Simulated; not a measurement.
`C[CH2][GeH2][CH3]` + `[SiH3][GeH2][SH]` → `C[SiH2][GeH2][SH]` + `C[CH2][GeH3]`  (formal exchange of groups at a C–Ge bond)

Program: an electronic-structure code. Geometries: PBE0-D4/def2-TZVP. ΔE: electronic, gas phase. CBS: MP2 limit from def2 TZ/QZ plus the TZ coupled-cluster correction, frozen cores. Functionals use def2-TZVPP. B3LYP here is the variant with VWN-RPA as its local correlation; programs differ in this. For Ge outer-core shells are correlated without core-valence functions, which leaves a few kJ/mol of doubt a bond. Scalar relativity is left out up to krypton. One conformer a species, not always the lowest.

Q: Is it downhill or uphill in electronic energy at CCSD(T)/CBS, and by how much? (Estimate.)

A: the program gave: Downhill: ΔE = -3.1 kcal/mol.

Q: What do these levels give: PBE-D4, r2SCAN-D4, B3LYP-D4, SCS-MP2/def2-TZVPP, HF/def2-QZVPP, SCS-MP2/def2-QZVPP? (Best estimate.)

A: Computed: PBE-D4 -4.1, r2SCAN-D4 -4.1, B3LYP-D4 -3.7, SCS-MP2/def2-TZVPP -2.3, HF/def2-QZVPP -2.8, SCS-MP2/def2-QZVPP -2.7 kcal/mol.

Largest T1 diagnostic among the species: 0.012.

Wall-clock times of runs on species here (9 to 14 atoms): PBE-D4/def2-TZVPP single point (4 runs), 1.8 to 3.6 s each; PBE0-D4/def2-TZVP vibrational analysis (3 runs), 96 s to 2.8 min each. They ran on 2 to 4 threads of various Arm Neoverse and Intel Xeon processors (where recorded). Some hosts were shared, and the program was a development build.
